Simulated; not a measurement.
Basis-set extrapolation for C2H6FNSSi (`FC(C=S)N[SiH3]`) (PBE0-D4/def2-TZVP geometry, frozen core). Multiplicity 1, RHF reference.

```csv
,def2-TZVPP,def2-QZVPP
HF,-919.687241,-919.718003
MP2 correlation,-1.076294,-1.160463
CCSD(T) correlation,-1.173779,not run
```

Energies in hartree. Use E(X) = E(∞) + A·exp(−7.88·√X) for Hartree–Fock and E(X) = E(∞) + B·X^(−2.97) for correlation, with X = 3 and 4, and add CCSD(T) minus MP2 of the smaller set to the MP2 limit.

**Question.** What is the CCSD(T) energy at the basis-set limit?

**Answer.** HF limit: -919.718003 + (-0.030762) × 0.13774 = -919.72224. MP2 limit: -1.160463 + (-0.084169) × 0.74074 = -1.22281. Higher-order term: -1.173779 − (-1.076294) = -0.09748. Total: -921.04253 hartree, 113.9 kcal/mol below CCSD(T)/def2-TZVPP.

Wall times of runs on this molecule (12 atoms): PBE0-D4/def2-TZVPP single point, 3.3 s; PBE0-D4/def2-TZVP relaxation, 56 s. They ran on one NVIDIA H100 GPU, with 2 threads of AMD EPYC 7R13. The hosts and some GPUs were shared, and the program was a development build.
